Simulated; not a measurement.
Program: an electronic-structure code.

input.yaml

```yaml
crystal:
  periodic: [false, false, false]
  atoms:
    - { symbol: Si, position_ang: [-0.310653, -0.363278, 0.212012] }
    - { symbol: "N", position_ang: [-0.007002, 1.175325, 0.891099] }
    - { symbol: "N", position_ang: [0.34522, -0.375756, -1.368565] }
    - { symbol: H, position_ang: [0.098697, 0.344979, -2.036339] }
    - { symbol: H, position_ang: [-1.768188, -0.608191, 0.402821] }
    - { symbol: Cl, position_ang: [0.619268, -1.989244, 1.138662] }
    - { symbol: H, position_ang: [0.929057, 1.56532, 0.874106] }
    - { symbol: H, position_ang: [-0.532111, 1.492337, 1.697847] }
    - { symbol: H, position_ang: [0.625612, -1.24159, -1.811642] }
basis:
  gaussian: { orbitals: def2-SVP }
hamiltonian:
  xc: pbe0
  dispersion: d4
neb:
  order_check: false
  images: 5
  f_tol: 0.05
  max_iterations: 8
  initial_path: linear
  final_atoms:
    - { symbol: Si, position: [-0.35660466, -0.80420078, -0.09253503] }
    - { symbol: "N", position: [0.06993327, 1.11127159, 0.40331333] }
    - { symbol: "N", position: [0.03001285, -1.03517562, -1.62362758] }
    - { symbol: H, position: [-0.10618386, 1.67969282, -0.42838267] }
    - { symbol: H, position: [-1.79129458, -0.71767636, 0.28011115] }
    - { symbol: Cl, position: [0.63757339, -1.54190368, 1.62221906] }
    - { symbol: H, position: [1.06380955, 1.18303691, 0.63324874] }
    - { symbol: H, position: [-0.46442654, 1.48856305, 1.18991741] }
    - { symbol: H, position: [0.91708057, -1.36370595, -1.9842634] }
```

Run as:

```bash
$ dft run input.yaml --threads 2 --pin off --max-ram 3072MiB --backend cpu --events-out ev --progress --plain --runs-dir out
```

**Question.** What does the program answer?

**Answer.** The input was rejected before any iteration.

```
Error: 9 input errors — fix all and re-run
  1. invalid value for `neb.final_atoms`: atom 0 takes position alone, and under basis.gaussian position_ang alone
  2. invalid value for `neb.final_atoms`: atom 1 takes position alone, and under basis.gaussian position_ang alone
  3. invalid value for `neb.final_atoms`: atom 2 takes position alone, and under basis.gaussian position_ang alone
  4. invalid value for `neb.final_atoms`: atom 3 takes position alone, and under basis.gaussian position_ang alone
  5. invalid value for `neb.final_atoms`: atom 4 takes position alone, and under basis.gaussian position_ang alone
  6. invalid value for `neb.final_atoms`: atom 5 takes position alone, and under basis.gaussian position_ang alone
  7. invalid value for `neb.final_atoms`: atom 6 takes position alone, and under basis.gaussian position_ang alone
  8. invalid value for `neb.final_atoms`: atom 7 takes position alone, and under basis.gaussian position_ang alone
  9. invalid value for `neb.final_atoms`: atom 8 takes position alone, and under basis.gaussian position_ang alone
```

The PBE0-D4/def2-SVP path search behind this (9 atoms in its input) lasted 0.02 s of wall time on 2 threads of Intel Xeon Platinum 8488C (Sapphire Rapids). The host was shared with other jobs. The program was a development build.
